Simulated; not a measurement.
All-electron atom: U LV in [Kr] 4d2.

All-electron calculation, Dirac Kohn-Sham, relativistic LDA (MacDonald-Vosko exchange, VWN5 correlation), spin-unpolarised, spherical densities, finite nucleus; open shells fill j = l - 1/2 first; Fermi nuclear charge, rms radius 5.8571 fm. Program: a radial shooting solver on a logarithmic mesh with Libxc functionals.

Energy parts (hartree):
total: -25773.4647
kinetic: 31831.1188
electron-nucleus: -62212.0394
Hartree: 4885.0539
exchange-correlation: -277.5980

Orbitals (lengths in bohr, moments of r in powers of bohr):
orbital,occ.,eigenvalue (hartree),<r>
1s1/2,2,-4324.115,0.01373
2s1/2,2,-895.6393,0.05678
2p1/2,2,-868.7613,0.04597
2p3/2,4,-730.1895,0.05610
3s1/2,2,-302.5405,0.1461
3p1/2,2,-290.4853,0.1370
3p3/2,4,-257.5287,0.1543
3d3/2,4,-238.6741,0.1327
3d5/2,6,-231.8691,0.1378
4s1/2,2,-141.8184,0.2937
4p1/2,2,-136.4355,0.2885
4p3/2,4,-125.4714,0.3140
4d3/2,2,-117.2232,0.3002
4d5/2,0,-114.9542,0.3071

The highest occupied level is 4d3/2 at -3189.8 eV. The density falls to 0.001 e/bohr^3 at r = 0.82 bohr.

Time and hardware: the calculation behind this took 0.1 s on one thread (processor not recorded).
